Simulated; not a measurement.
Pt2+, 76 electrons, occupied as [Xe] 4f14 5d8 (the NIST ground configuration). All-electron calculation, scalar-relativistic Kohn-Sham, PBEsol, spin-polarised, spherical densities, finite nucleus; open shells are filled with parallel spins first (spin-orbit coupling, left out, can overturn this in heavy ions); Fermi nuclear charge, rms radius 5.427 fm. Program: a radial shooting solver on a logarithmic mesh with Libxc functionals.

Local quantities along the radius. ELF = 1/(1 + alpha^2) is the electron localisation function; alpha = (tau - tau_W)/tau_unif compares the Pauli kinetic energy density with that of the uniform gas (summed over spins); r v_xc is r times the local exchange-correlation potential of spin up (hartree bohr); 4 pi r^2 rho is in e/bohr. tau is taken from the large components.

| r (bohr) | ELF | alpha | r v_xc | 4 pi r^2 rho |
|---|---|---|---|---|
| 0.00158 | 0.999 | 0.02637 | -0.1564 | 18.95 |
| 0.002142 | 0.999 | 0.03051 | -0.1900 | 28.59 |
| 0.00288 | 0.999 | 0.03711 | -0.2305 | 41.41 |
| 0.003872 | 0.998 | 0.04828 | -0.2782 | 57.63 |
| 0.005247 | 0.995 | 0.06916 | -0.3335 | 76.55 |
| 0.007055 | 0.988 | 0.1094 | -0.3899 | 94.01 |
| 0.009561 | 0.961 | 0.2004 | -0.4444 | 105.8 |
| 0.01285 | 0.856 | 0.4107 | -0.4869 | 107.1 |
| 0.01728 | 0.569 | 0.8696 | -0.5154 | 99.93 |
| 0.02342 | 0.339 | 1.395 | -0.5474 | 95.89 |
| 0.03149 | 0.431 | 1.150 | -0.6389 | 109.6 |
| 0.04268 | 0.684 | 0.6790 | -0.7829 | 136.7 |
| 0.05738 | 0.724 | 0.6180 | -0.8805 | 144.4 |
| 0.07714 | 0.468 | 1.066 | -0.8994 | 122.6 |
| 0.1046 | 0.380 | 1.278 | -0.9668 | 115.4 |
| 0.1406 | 0.668 | 0.7045 | -1.165 | 134.3 |
| 0.1905 | 0.631 | 0.7641 | -1.207 | 111.7 |
| 0.2561 | 0.277 | 1.615 | -1.112 | 73.93 |
| 0.3444 | 0.587 | 0.8380 | -1.348 | 83.78 |
| 0.4667 | 0.697 | 0.6599 | -1.454 | 75.21 |
| 0.6275 | 0.407 | 1.208 | -1.266 | 38.92 |
| 0.8504 | 0.403 | 1.218 | -1.201 | 22.48 |
| 1.143 | 0.648 | 0.7365 | -1.248 | 16.23 |
| 1.537 | 0.535 | 0.9317 | -1.144 | 8.488 |
| 2.083 | 0.267 | 1.659 | -0.9208 | 3.016 |
| 2.801 | 0.076 | 3.481 | -0.6199 | 0.7398 |
| 3.796 | 0.008 | 11.08 | -0.4163 | 0.09413 |
| 5.103 | 0.000 | 63.13 | -0.2279 | 0.005160 |

On this mesh the ELF has minima near r = 0.023, 0.090, 0.26, 0.73 bohr, which separate the shells, and maxima near 0.049 (0.74), 0.16 (0.72), 0.40 (0.71), 1.1 (0.65).

The run behind this took 0.28 s on one thread of Arm Neoverse V2. The host was shared with other jobs, which can slow a run.
